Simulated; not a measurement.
The numbers below are computed, except where a source is named.
C I, 6 electrons, occupied as [He] 2s2 2p2. Code: a radial shooting solver on a logarithmic mesh with Libxc functionals. Model: Dirac Kohn-Sham, LDA (Slater exchange, VWN5 correlation), spin-unpolarised, spherical densities, point nucleus; open shells fill j = l - 1/2 first.

Unscreened Slater integrals over Kohn-Sham orbitals (eV). Large and small components are both included. Empty in this configuration: 2p3/2.

integral          value
F0(2p1/2,2p1/2)  14.160
F0(2p1/2,2s1/2)  14.846
G1(2p1/2,2s1/2)  9.0194
F0(2p1/2,1s1/2)  20.783
G1(2p1/2,1s1/2)  1.8889
F0(2p1/2,2p3/2)  14.154
G2(2p1/2,2p3/2)  6.2471
F0(2s1/2,2s1/2)  15.667
F0(2s1/2,1s1/2)  22.340
G0(2s1/2,1s1/2)  1.5620
F0(2s1/2,2p3/2)  14.839
G1(2s1/2,2p3/2)  9.0163
F0(1s1/2,1s1/2)  94.207
F0(1s1/2,2p3/2)  20.765
G1(1s1/2,2p3/2)  1.8856
F0(2p3/2,2p3/2)  14.148
F2(2p3/2,2p3/2)  6.2455

Time and hardware: the run behind this needed 0.04 s of wall time on one thread (processor not recorded).
